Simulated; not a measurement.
Stepwise reaction of `C[O][In]([SH])[O]C` with hydrogen fluoride, as a gas-phase model of exchange steps in deposition or etching. ΔE in kJ/mol.

Gas-phase electronic energies from the program, PBE0-D4/def2-TZVP geometries. CCSD(T)/CBS is the MP2 limit (def2-TZVPP, def2-QZVPP) plus CCSD(T) − MP2 in def2-TZVPP, frozen cores. This one scheme is used for every species. DFT in def2-TZVPP. B3LYP here is the variant with VWN-RPA as its local correlation; programs differ in this. def2 core potentials past Kr. For In outer-core shells are correlated without core-valence functions, which leaves a few kJ/mol of doubt a bond. One conformer a species, not always the lowest.

```tsv
step	reaction	PBE-D4	B3LYP-D4	ωB97M-V	CCSD(T)/CBS
1	`C[O][In]([SH])[O]C` + H–F → `C[O][In]([F])[SH]` + CH₃OH	-39.8	-41.6	-43.5	-32.8
```

Problem. Give the row of step 2, `C[O][In]([F])[SH]` + H–F → `[F][In]([F])[SH]` + CH₃OH. (Estimate.)

Solution. The program gave:
```json
{"step": "2", "reaction": "`C[O][In]([F])[SH]` + H–F → `[F][In]([F])[SH]` + CH₃OH", "PBE-D4": "-31.9", "B3LYP-D4": "-33.7", "ωB97M-V": "-34.9", "CCSD(T)/CBS": "-24.3"}
```

Problem. By hand: ΔE of the 2 steps together at CCSD(T)/CBS.

Solution. (-32.8) + (-24.3) = -57.1 kJ/mol, or -28.5 kJ/mol a step.

In ΔE each step is higher than the one before. All are downhill at CCSD(T)/CBS. PBE-D4 differs from CCSD(T)/CBS by -7.6 to -7.0 kJ/mol a step. Isolated molecules leave out the surface, adducts and barriers. Largest T1 diagnostic: 0.016.

Wall times of runs on species here (2 to 13 atoms): PBE0-D4/def2-TZVPP single point (5 runs), 0.15 to 2.6 s each on 2 to 4 threads, plus one NVIDIA H100 GPU for one of the runs; CCSD(T)/def2-QZVPP single point (2 runs), 0.75 to 87 s each on 2 threads. They ran on various AMD EPYC, Arm Neoverse and Intel Xeon processors (where recorded). Some hosts and some GPUs were shared, and the program was a development build.
